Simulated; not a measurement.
`C/C=N\[SiH2]C` → `C=N[SiH2]C` + `[CH2]` (triplet) at 700 K and 1 bar (formal loss of a carbene).

Calculated with an electronic-structure code (gas phase, PBE0-D4/def2-TZVP geometries, no zero-point term in ΔE). CCSD(T)/CBS is the MP2 limit (def2-TZVPP, def2-QZVPP) plus CCSD(T) − MP2 in def2-TZVPP, frozen cores. This one scheme is used for every species. Triplets are unrestricted, without spin–orbit coupling. One conformer a species, not always the lowest.

| species | CCSD(T)/CBS energy (Eh) | H − E (kJ/mol) | S (J/(mol·K)) |
| --- | --- | --- | --- |
| `C/C=N\[SiH2]C` | -463.36289 | 386.1 | 496.7 |
| `C=N[SiH2]C` | -424.09492 | 294.3 | 431.7 |
| `[CH2]` (triplet) | -39.09499 | 70.4 | 226.8 |

H − E and S are ideal-gas, rigid-rotor, harmonic terms from PBE0-D4/def2-TZVP, for one conformer and one mirror image of each species, with the whole ground term of open shells counted as degenerate. 1 Eh = 2625.50 kJ/mol, R = 8.31446 J/(mol·K).

Question: By hand: ΔE, ΔH, ΔS and ΔG.

Answer: ΔE = (-424.09492) + (-39.09499) − (-463.36289) = 0.17298 Eh = 454.2 kJ/mol. Δ(H − E) = 294.3 + 70.4 − 386.1 = -21.4, so ΔH = 432.8 kJ/mol. ΔS = 431.7 + 226.8 − 496.7 = 161.8 J/(mol·K). ΔG = 432.8 − 700 × (161.8)/1000 = 319.5 kJ/mol.

Question: By hand: the equilibrium constant, and the temperature at which ΔG would vanish if ΔH and ΔS stayed fixed.

Answer: log₁₀ K = −ΔG/(RT ln 10) = -23.8. ΔG = 0 at ΔH/ΔS = 2675 K, far beyond where these terms or the molecules hold.

The number of gas molecules changes by +1, which sets the sign of ΔS. A doubt of 5 kJ/mol in ΔE shifts log₁₀ K by 0.4 here. Other conformers and mirror images would add mixing entropy, several J/(mol·K) or more a flexible species. Modes under 60 cm⁻¹, often nearly free rotors, make the harmonic entropy too high. A triplet takes part, so the spin changes. These are equilibria of isolated gas molecules and say nothing of rates. Largest T1 diagnostic: 0.012 (customary marks: 0.02 for closed shells, 0.045 for open ones).

Wall-clock times of runs on species here (3 to 14 atoms): PBE0-D4/def2-TZVPP single point (3 runs), 0.5 to 3.6 s each on 2 to 4 threads; CCSD(T)/def2-QZVPP single point, 5.5 s on 2 threads; PBE0-D4/def2-TZVP relaxation (3 runs), 2.4 to 33 s each on 2 to 4 threads; MP2/def2-QZVPP single point (2 runs), 20 to 35 s each on 4 threads; CCSD(T)/def2-TZVPP single point (3 runs), 1 s to 5.1 min each on 2 to 4 threads; PBE0-D4/def2-TZVP vibrational analysis (3 runs), 1.9 s to 3.8 min each on 2 to 4 threads. They ran on AMD EPYC 7R13 or Arm Neoverse V1 (where recorded). Some hosts were shared, so the times are rough. The program was a development build.
